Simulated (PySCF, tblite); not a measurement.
Isomers of C3H6SSi, one GFN2-xTB conformer each. Single-point energies are computed at PBE0/pcSseg-1 (PySCF, gas phase, no added dispersion term), electronic only.

```
       SMILES  GFN2-xTB relative energy (kcal/mol)
  C#C[SiH2]SC                                 25.9
C=C1C[SiH2]S1                                  0.0
```

Conformers: `[CH:1]#[C:2][SiH2:3][S:4][CH3:5]` with C2–Si3–S4–C5 55°.

Task: What does PBE0/pcSseg-1 give for the same structures?

Result: 
| SMILES | PBE0/pcSseg-1 E (Eh) | PBE0/pcSseg-1 (kcal/mol) | GFN2-xTB (kcal/mol) | point group |
| --- | --- | --- | --- | --- |
| C=C1C[SiH2]S1 | -805.15040 | 0.0 | 0.0 | Cs |
| C#C[SiH2]SC | -805.11746 | 20.7 | 25.9 | C1 |

Both levels put the same isomer lowest. As drawn, the lower has a four-membered ring and a C=C bond outside aromatic rings, which the higher lacks; the higher has a C≡C bond, which the lower lacks.

Task: Which frontier levels, dipoles and rotational constants go with these structures?

Result: 
```
       SMILES  HOMO (eV, PBE0/pcSseg-1)  LUMO (eV)  dipole (D)     A, B, C (MHz)
C=C1C[SiH2]S1                     -6.34      -0.38        2.33  5568, 2899, 1974
  C#C[SiH2]SC                     -6.89      -0.54        1.87  4862, 2024, 1591
```

Task: What happens when harmonic zero-point energies from GFN2-xTB frequencies are added?

Result: 
```json
{"SMILES": "C=C1C[SiH2]S1", "ZPE (kcal/mol)": "47.7", "electronic (kcal/mol)": "0.0", "with ZPE (kcal/mol)": "0.0"}
{"SMILES": "C#C[SiH2]SC", "ZPE (kcal/mol)": "45.9", "electronic (kcal/mol)": "20.7", "with ZPE (kcal/mol)": "19.0"}
```

The zero-point energies span 1.8 kcal/mol. The order is unchanged.

Wall time of the runs with 11 atoms in the input: PBE0/pcSseg-1 NMR shielding in PySCF (2 runs), 20 to 31 s each. They ran on one thread of Arm Neoverse N1 or Intel Xeon at 2.5 GHz. The times give a sense of scale. The hosts were shared, so the times are rough.
